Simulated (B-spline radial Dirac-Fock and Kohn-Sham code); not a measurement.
## X-ray emission lines of Md³¹⁺

System: the Md³¹⁺ ion, configuration [Xe] 4f14 5d2.

Input file task.json (cfg lists n, l and occupation; rrms is the nuclear radius in fm):

```json
{"items": [{
  "Z": 101,
  "q": 31,
  "cfg": [[1, 0, 2], [2, 0, 2], [2, 1, 6], [3, 0, 2], [3, 1, 6], [3, 2, 10], [4, 0, 2], [4, 1, 6], [4, 2, 10], [4, 3, 14], [5, 0, 2], [5, 1, 6], [5, 2, 2]],
  "A": 258,
  "rrms": 5.8921,
  "do": ["binding"]
}]}
```

Run with: `python xray_run.py task.json out`

Calculated with a radial finite-basis atomic code, using Dirac-Fock (average of configuration) total-energy differences with a finite nucleus, the Breit interaction including its frequency dependence, and self-energy and vacuum-polarisation corrections. A line energy is the difference of two single-hole energies; the list is a selection of electric-dipole transitions between resolved j subshells. Correlation and solid-state effects are left out.

```tsv
line	energy (eV)	wavelength (Å)
K-N3	144143.9	0.086014
K-N2	143739.3	0.086256
K-M3	139975.1	0.088576
K-M2	138524.8	0.089503
K-L3	124166.6	0.099853
K-L2	118083.4	0.10500
L1-O3	28258.6	0.43875
L1-N3	27019.1	0.45888
L1-N2	26614.5	0.46585
L2-N4	26379.4	0.47000
L2-N1	25452.3	0.48712
L1-M3	22850.3	0.54259
L2-M4	22559.5	0.54959
L1-M2	21400.0	0.57937
L3-O1	20997.5	0.59047
L3-N5	20368.3	0.60871
L3-N4	20296.2	0.61087
L2-M1	20005.1	0.61976
L3-N1	19369.0	0.64012
L3-M5	16749.9	0.74021
```
